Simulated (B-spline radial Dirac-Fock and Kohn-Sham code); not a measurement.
# Radiative decay of the K hole in Fr⁺

System: Fr⁺ in the configuration 1s2 2s2 2p6 3s2 3p6 3d10 4s2 4p6 4d10 4f14 5s2 5p6 5d10 6s2 6p6, inside a Watson sphere of charge -1 and radius 1.6 Å (a model of the Madelung potential; inside it an electron's potential energy is raised by 9.0 eV).

Calculated with a radial B-spline solver, using independent-particle radiative and Coulomb Auger rates from relativistic LDA hole-state orbitals, with Dirac-Fock energies.

```tsv
line	multipole	energy (eV)	width (meV)	share (%)
K-L1	M1	82484.0	55.0	0.0758
K-L2	E1	83223.7	21400	29.6
K-L3	E1	86099.0	35300	48.7
K-M1	M1	96469.7	17.5	0.0241
K-M2	E1	96802.0	3940	5.44
K-M3	E1	97460.7	7740	10.7
K-M4	E2	97992.4	124	0.171
K-M5	E2	98127.6	146	0.202
K-N2	E1	100115.0	965	1.33
K-N3	E1	100282.9	1940	2.67
K-N4	E2	100521.0	34.8	0.0481
K-N5	E2	100552.2	41.0	0.0566
K-O2	E1	100943.5	213	0.294
K-O3	E1	100979.1	423	0.584
K-P2	E1	101111.9	32.5	0.0449
K-P3	E1	101116.8	60.1	0.0830
```

The listed lines hold 100.0 % of the radiative rate. The radiative width is 72.5 eV in the length form and 74.1 eV in the velocity form; the two differ because the transition energies are not eigenvalue differences of the potential that gave the orbitals. Kα2/Kα1 is 0.608 and Kβ/Kα is 0.277.
